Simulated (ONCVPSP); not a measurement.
## Pseudopotentials across the periodic table

Generated with ld1.x 7.5 (TM, RRKJ, ultrasoft, PAW), atompaw 4.2 or ONCVPSP 4.0.1. The cutoff is in Ry: for ld1.x and atompaw files where the sum of valence levels is converged to 10 mRy in a Bessel basis, for ONCV files where the hardest occupied wave has 1 mHa per electron of residual kinetic energy. The error is the largest all-electron minus pseudo excitation energy over each file’s own four to seven test configurations (ionisations up to +4, promotions, holes and added fractions of an electron), all of which were solved. The labels leave out finer settings (local radius, basis sizes, second energies), which also bear on the numbers. Spin-polarised tests are not counted. The rows are a selection from randomly drawn settings: files with unsolved tests, undetermined cutoffs or missed reference levels are left out.

A true bound ghost makes a file unfit for plane-wave use even where its test errors are small: the radial tests pick states by their node count and pass the ghost by.

| element | potential | cutoff (Ry) | largest error (meV) | bound ghosts |
| --- | --- | --- | --- | --- |
| C | ONCV, LDA (Perdew-Wang 92), scalar-relativistic, rc 0.60/0.60/0.55 (spd), local smoothed, core correction no, reference 1s2 2s2, qcut 19.6/15.3/16.8, projectors 2/2/2 | 303 | +5.0 | none |
| N | ONCV, PBEsol, non-relativistic, rc 1.40/1.40/1.25 (spd), local smoothed, core correction yes, reference 2s2 2p2, qcut 4.9/11.8/8, projectors 1/2/2 | 74 | +509 | none |
| S | ONCV, PBE, scalar-relativistic, rc 0.65/0.90/0.65 (spd), local d, core correction yes, reference 2s2 2p6 3s2 3p4, qcut 16.9/15.4/14, projectors 2/2/0 | 209 | +11 | none |
| Zn | ONCV, LDA (Perdew-Wang 92), fully relativistic, rc 1.15/0.75/0.70 (spd), local smoothed, core correction yes, reference 3s2 3p6 3d10 4s1, qcut 11.8/12.7/13.3, projectors 2/2/2 | 932 | +39 | none |
| Cd | ONCV, PW91, scalar-relativistic, rc 1.45/1.60/1.25 (spd), local smoothed, core correction yes, reference 4s2 4p6 4d10 5s0.5, qcut 9.3/11/7.6, projectors 2/2/2 | 108 | +2.0 | none |
| Sn | ONCV, PBE, scalar-relativistic, rc 2.15/2.15 (sp), local smoothed, core correction no, reference 5s1 5p3, qcut 2.7/4.2, projectors 1/1 | 34 | +46 | s |
| Sb | ONCV, PBE, scalar-relativistic, rc 1.20/1.25/1.65 (spd), local smoothed, core correction yes, reference 4s2 4p6 4d10 5s2 5p2, qcut 10/11.1/9.2, projectors 2/2/2 | 78 | -146 | none |

Task: Fill in the row for Pa: ONCV, PBE, scalar-relativistic, rc 2.45/3.20/3.85/2.00 (spdf), local smoothed, core correction no, reference 5f1.5 6s2 6p6 6d1.5 7s2, qcut 4.3/4.4/3.8/9.6, projectors 3/3/1/2.

Result: cutoff 64 Ry, largest error -31 meV, bound ghosts: none.

Time and hardware: 8 timed runs behind this needed 1.8 to 7.6 s of wall time each (median 3.2 s), on one thread (processor not recorded).
